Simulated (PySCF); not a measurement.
# Trend along the sixth-period p block: MS molecules

CCSD(T) with triple-zeta basis sets in PySCF, for the lowest determinant that a PBE0 search found; no spin–orbit coupling. De refers to high-spin ground-configuration atoms.

```json
{"M": "Tl", "basis": "x2c-TZVPPall", "reference, frozen orbitals": "UHF, 39", "state (unpaired electrons)": "doublet (π ↑)", "Re (Å)": "2.595", "ωe (cm⁻¹)": "269", "De (eV)": "2.81"}
{"M": "Pb", "basis": "def2-TZVPP", "reference, frozen orbitals": "RHF, 9", "state (unpaired electrons)": "singlet (closed shell)", "Re (Å)": "2.307", "ωe (cm⁻¹)": "435", "De (eV)": "4.48"}
{"M": "At", "basis": "x2c-TZVPPall", "reference, frozen orbitals": "UHF, 39", "state (unpaired electrons)": "doublet (π ↑)", "Re (Å)": "2.422", "ωe (cm⁻¹)": "364", "De (eV)": "2.00"}
```

The shortest bond is that of PbS (2.307 Å), the longest that of TlS (2.595 Å). PbS is bound most strongly (4.48 eV) and AtS least (2.00 eV).

The rows differ in basis set, which adds steps of its own.

Relativity is treated differently too: Tl spin-free X2C; Pb scalar-relativistic core potentials; At spin-free X2C.

The state changes along the series, so neighbouring rows are not always alike in their bonding.

Correlated steps freeze the inner cores (9 to 39 orbitals); shallow outer-core shells are correlated. Spin–orbit coupling is left out, which matters for elements this heavy, above all for dissociation energies. Where the molecule has an RHF reference, its open-shell atoms are computed with UHF. The CCSD T1 diagnostic is raised in PbS, a sign that a single reference may not be enough there. States were picked by a PBE0 search and need not be the measured ground states.
